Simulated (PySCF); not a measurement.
In2(mu-F)2(F)4 (F6In2), SMILES [F][In]([F])[F].[F][In]([F])[F] (of the two monomers; the molecule is their bridged dimer), neutral, multiplicity 1.

Geometry: B3LYP-D3(BJ)/def2-SVP. The isomer is the one that the SMILES or the coordinates give; other isomers of the formula were not compared. The def2 effective core potentials stand for the cores of In; spin–orbit coupling is left out.

Level of theory: r2SCAN/def2-TZVP (PySCF).

Gas-phase values at a fixed geometry.

The total energy is -979.73673 hartree, the point group comes out as D2h and the highest occupied level is -9.82 eV. The lowest empty level comes out as -4.57 eV. The orbital gap is 5.25 eV and the dipole moment is 0.00 D. The quadrupole, principal values (traceless, Buckingham form, about the centre of nuclear charge) is -15.91, 2.00, 13.91 D·Å.
